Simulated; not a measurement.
Saddle point of CH$_{4}$BFOS, singlet (CH₄BFOS ([CH3][O][B]([F])[SH]) → CH₄O ([CH3][OH]) + BSF (still joined by a long B–O bond); bonds formed: O2–H5; bonds broken: S4–H5; bonds weakened to dative contacts: B1–O2), PBE0-D4/def2-TZVP structure:

```
9
angstrom
B -1.2251 0.6168 0.1058
O -0.1849 -0.2418 -0.5281
C 0.9574 -0.7132 0.2031
S -1.3515 1.9908 -0.9364
H -0.1622 0.6907 -1.2173
F -1.7283 0.1606 1.2329
H 1.5707 0.1325 0.5207
H 1.5240 -1.3710 -0.4520
H 0.6000 -1.2652 1.0711
```

Energies are electronic, without zero-point energy. Barriers and step energies count from the start structure reached by relaxing down the imaginary mode; all methods use the PBE0-D4 structures, on which another method's saddle can fall below an end. Basis: def2-TZVPP, with def2-QZVPP for the basis limit; cores frozen in the correlated methods. B3LYP uses VWN-RPA correlation. Extrapolation: Hartree–Fock as exp(−7.88 √X), correlation as X^−2.97.

```
      method  barrier (kJ/mol)  step energy (kJ/mol)
       SPW92             150.1                 149.6
      PBE-D4             164.0                 152.7
     BLYP-D4                 ?                 155.9
   r2SCAN-D4             176.4                 157.1
      B97M-V             188.3                 158.9
     PBE0-D4             180.1                 159.3
    B3LYP-D4             189.1                 161.5
  r2SCAN0-D4                 ?                 161.2
    BHLYP-D4             208.7                 169.1
CAM-B3LYP-D4             195.5                 166.3
     wB97X-V             195.1                 166.0
     wB97M-V             189.0                 159.7
      B2PLYP             189.4                 160.4
    PBE-QIDH             188.0                 161.2
  RPA on PBE             190.9                 162.5
          HF             242.4                 179.0
         MP2                 ?                 155.2
        CCSD             202.2                 164.8
     CCSD(T)             191.3                 159.8
```

Fill in the withheld barriers. (Judge from chemistry; the value comes from the calculation.)

Computed: r2SCAN0-D4 187.0; MP2 181.2; BLYP-D4 176.9 kJ/mol. Each is the energy of the saddle less that of the start structure, by the same method.

For comparison, the barrier by CCSD(T) at an estimated basis limit (MP2 extrapolated from triple and quadruple zeta, plus CCSD(T) − MP2 in triple zeta) is 189.0 kJ/mol.

The T1 diagnostic stays at or below 0.015.

Labels in which every atom is bracketed show which atoms are joined, not bond orders.

For scale, one of the runs: CCSD(T)/def2-TZVPP, 222 basis functions, launched by `dft run in.yaml --threads 4 --pin off --events-out ev --progress --plain --max-ram 9574MiB`. The run took 100 s on 4 CPU threads of an Arm Neoverse V1 (shared host), with 3.6 GiB of host memory at its peak.
